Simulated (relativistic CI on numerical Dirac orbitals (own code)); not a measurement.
Sg⁶⁸⁺: sensitivity of the levels to the model

Base calculation: Dirac-Coulomb-Breit CI, orbitals from a KLI potential per configuration, a model potential for QED, unscaled Slater integrals.

CI space (outside the closed core [Ar] 3d10): 4s²4p⁶4d², 4s²4p⁶4d4f, 4s²4p⁵4d³, 4s²4p⁵4d²4f, 4s4p⁶4d³, 4s4p⁶4d²4f, 4s²4p⁶4f5s, 4s²4p⁶4d5s, 4s²4p⁶4d5p, 4s²4p⁶4f², 4s²4p⁵4f³, 4s4p⁶4f³, 4s²4p⁶4f5p, 4s²4p⁵4f²5p, 4s4p⁶4f²5p. Double excitations out of closed p, d and f shells are left out; levels of such configurations are missing from the list, as are those of other unlisted configurations, and high levels can miss mixing partners.

Variants: (1) valence Slater integrals scaled by 0.9; (2) only the first configuration; (3) non-relativistic limit. Shifts of the energy above 4s²4p⁶4d² ³F2, in eV, for the lowest level and the first level of each name with at least 55 % of one term (blank where a level changes its place among those of its configuration and J or its character, or is not in the variant):

```tsv
Level	Base	Δ(1)	Δ(2)	Δ(3)
4s²4p⁶4d² ³F2	0.000	0.000	0.000	0.000
4s²4p⁶4d² ³P0	15.759	-1.481	+0.212	-7.124
4s²4p⁶4d² ³F3	120.547	+0.247	+0.009	-120.547
4s²4p⁶4d² ³P1	129.960	-0.621	+0.378	-121.325
4s²4p⁶4d² ¹G4	130.031	-0.689	+0.251	
4s²4p⁶4d² ³F4	246.430	-0.032	+0.132	
4s²4p⁶4d² ¹S0	268.123	-2.184	-0.228	-234.990
4s²4p⁶4d4f ³H°4	451.855	+0.486		
4s²4p⁶4d4f ³H°5	501.913	-0.148		
4s²4p⁵4d³ ³I°7	532.836	+0.345		-266.506
```

At this charge energies of transitions that change n are usually good to better than 1 %, and those within a shell (Δn = 0) to a few per cent.

Ionisation energy from the two ground configurations alone: base 4941.36 eV. The NIST ASD value (theoretical) is 4940 eV.

LS names give the leading component of a level, which can be under half, so a name can repeat, a term be missing and a line seem to break the LS rules.

Cost: 4 timed runs behind this took 0.05 to 1.1 s of wall time each, on one thread of Arm Neoverse V2. The hosts were shared with other jobs, which can slow a run.
